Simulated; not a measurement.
Task: Charge is removed step by step from the 6p level of the radon ion Rn3+, starting from [Hg] 6p3. Code: a radial shooting solver on a logarithmic mesh with Libxc functionals. Model: scalar-relativistic Kohn-Sham, PBEsol, spin-unpolarised, spherical densities, finite nucleus; Fermi nuclear charge, rms radius 5.6915 fm. At the starting occupation the eigenvalue is -34.660 eV. Estimate the energy to remove one whole electron from this level, the eigenvalue at the end, and how far E(n) bends from a straight line.

Result: Delta-SCF 39.674 eV; final eigenvalue -44.805 eV; the deviation from the straight line is -1.268 eV at 0.5 electron removed, the largest on the grid computed. Slater's transition state (half an electron removed) gives 39.676 eV. Integrating minus the eigenvalue over the occupation (Janak's theorem) gives 39.695 eV. In this scalar-relativistic scheme the density is built from large components alone, so the theorem holds only approximately. The mean slope of the eigenvalue, de/dn, is 10.1 eV per electron. Ionisation energy of Rn3+ in the NIST Atomic Spectra Database: 37 eV (theoretical).

Beside tabulated values, note that spin-unpolarised runs miss the spin-polarisation part of the exchange energy of open shells, and scalar-relativistic runs lack spin-orbit coupling.

Time and hardware: 11 timed runs behind this took 0.2 s of wall time each, on one thread (processor not recorded).
